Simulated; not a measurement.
The structure below was handed to an optimiser as a first guess. Sn(Me)Cl3 (intended: SMILES [CH3][Sn]([Cl])([Cl])[Cl]), torsions set: H6-C1-Sn2-Cl3 = 180 deg.

```xyz
8

C     -1.3015    -0.1786     0.0421
Sn     0.8941     0.1228    -0.0358
Cl     1.4700     2.2146    -0.8649
Cl     1.8646    -0.0402     2.0727
Cl     1.9539    -1.4467    -1.3770
H     -1.4805    -1.1702     0.4370
H     -1.7158     0.5824     0.6933
H     -1.6847    -0.0841    -0.9673
```
Charge 0, spin multiplicity 1.

Q: What does the optimisation end at, by PBE-D3(BJ)/def2-TZVP with def2 ECPs, restricted?

A: After 5 energy evaluations the energy has fallen by 1.08 kcal/mol and the intended bonds are there. The end point (C3v): minimum. The set torsions now read 180°.

Final geometry:
Distances (Å): C1–Sn2 2.138, C1–H6 1.095, C1–H7 1.095, C1–H8 1.095, Sn2–Cl3 2.335, Sn2–Cl4 2.335, Sn2–Cl5 2.335; angles (°): Sn2–C1–H6 108.0, Sn2–C1–H7 108.0, Sn2–C1–H8 108.0, H6–C1–H7 110.9, H6–C1–H8 110.9, H7–C1–H8 110.9, C1–Sn2–Cl3 111.9, C1–Sn2–Cl4 111.9, C1–Sn2–Cl5 111.9, Cl3–Sn2–Cl4 107.0, Cl3–Sn2–Cl5 107.0, Cl4–Sn2–Cl5 107.0.

Bonds are judged by distance (1.2 times the sum of covalent radii, 1.32 for bridging hydrogen, 1.5 where pieces are held stiffly; atoms across a flat four-ring of two O, N, S or halogen bridges, and doubly bridged s-block atoms, are not joined).
